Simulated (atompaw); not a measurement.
Building the PAW (atompaw) potential for At (Z = 85) (PBE, scalar-relativistic).

Input for atompaw 4.2.0.5:

```
At 85
GGA-PBE scalarrelativistic loggrid 2001 logderivrange -5 5 251
6 6 5 4 0 0
6 1 5
0 0 0
c
c
c
c
c
v
c
c
c
c
v
c
c
v
c
2
2.50 2.40 1.90 1.60
y
1.55
n
y
2.3
n
y
-1.65
n
custom rrkj vanderbiltortho besselshape
bessel
1.90
1.90
2.50
2.50
1.95
1.95
PWSCFOUT
UPFDX 0.0125d0 UPFXMIN -7.d0 UPFZMESH 85.d0
END
```

Command:

```bash
atompaw < At.input > At.log
```

Output (summary file):

```
Completed calculations for At (AE)

 Exchange-correlation type: GGA, Perdew-Burke-Ernzerhof

 Radial integration grid is logarithmic
 r0 =   8.1181477E-05 h =   6.9004256E-03   n =      2001 rmax =   8.0000000E+01

 Scalar relativistic calculation

 AEatom converged in  32 iterations
   nz     =  85.00
   delta  =       1.452014694337E-15

 All Electron Orbital energies:
  n  l      occupancy      energy
  1  0      2.0000000E+00 -7.0518161E+03
  2  0      2.0000000E+00 -1.2783994E+03
  3  0      2.0000000E+00 -3.1191391E+02
  4  0      2.0000000E+00 -7.3466047E+01
  5  0      2.0000000E+00 -1.3709343E+01
  6  0      2.0000000E+00 -1.4239787E+00
  2  1      6.0000000E+00 -1.0868584E+03
  3  1      6.0000000E+00 -2.5759410E+02
  4  1      6.0000000E+00 -5.5683808E+01
  5  1      6.0000000E+00 -8.5867415E+00
  6  1      5.0000000E+00 -4.9002645E-01
  3  2      1.0000000E+01 -2.0483846E+02
  4  2      1.0000000E+01 -3.5917879E+01
  5  2      1.0000000E+01 -2.9122901E+00
  4  3      1.4000000E+01 -1.4294852E+01

 Total energy
   Total                    :   -45735.85384559419617

 ---
 Completed calculations for At (SC)

 Exchange-correlation type: GGA, Perdew-Burke-Ernzerhof

 Radial integration grid is logarithmic
 r0 =   8.1181477E-05 h =   6.9004256E-03   n =      2001 rmax =   8.0000000E+01

 Scalar relativistic calculation

 SCatom converged in   4 iterations
   nz     =  85.00
   delta  =       9.943844057736E-16

 Valence Electron Orbital energies:
  n  l      occupancy      energy
   6  0      2.0000000E+00 -1.4239787E+00
   6  1      5.0000000E+00 -4.9002645E-01
   5  2      1.0000000E+01 -2.9122901E+00

 Total energy
   Total                    :   -45735.85384558160149
   Valence                  :     -984.38518540997006

 PAW parameters:
       lmax =            2
         rc =    2.5042307607304592
        irc =         1499
   rc_shape =    2.4026629438369627
    rc_vloc =    1.9001907561795153
    rc_core =    1.6101645374438740
   Vloc: truncated form - Vps(r)=A.sin(qr)/r for r<rc
   Projector type: RRKJ pseudization + Vanderbilt ortho.
   Bessel compensation charge shape zeroed at   2.4027E+00

 Number of basis functions     6
 No.   n  nodes  l      Energy         Cp coeff         Occ
  1    6    5    0   -0.1423979E+01  0.1920720E+02  0.2000000E+01
  2  999    6    0    0.1550000E+01  0.5464835E+01  0.0000000E+00
  3    6    4    1   -0.4900264E+00  0.1286163E+02  0.5000000E+01
  4  999    5    1    0.2300000E+01  0.3292377E+00  0.0000000E+00
  5    5    2    2   -0.2912290E+01 -0.1192794E+01  0.1000000E+02
  6  999    3    2   -0.1650000E+01 -0.6261806E+00  0.0000000E+00

 Eigenvalues of overlap operator (in the basis of projectors):
    1        5.59926418E-02
    2        1.48621288E-01
    3        2.51615361E-01
    4        9.01060646E+00
    5        4.41210654E+01
    6        8.22914562E+01

 Orbital leakage outside PAW augmentation regions
   orb  is_core?  %out_of_sphere
   1 0    T           0.00
   2 0    T           0.00
   3 0    T           0.00
   4 0    T           0.00
   5 0    T           0.00
   6 0    F          18.55
   2 1    T           0.00
   3 1    T           0.00
   4 1    T           0.00
   5 1    T           0.02
   6 1    F          49.25
   3 2    T           0.00
   4 2    T           0.00
   5 2    F           0.68
   4 3    T           0.00

 Summary of PAW energies
   Total valence energy     :   -984.38519773027156
   Smooth energy            :     52.12703119565121
   One center               :  -1036.51222892592273
   Smooth kinetic           :     38.61478511328516
   Vloc energy              :     10.60202738040193
   Smooth exch-corr         :    -15.99426985445367
   One-center xc            :   -806.26348175848545
```

The run took about 8.1 s on one core of a shared server CPU.
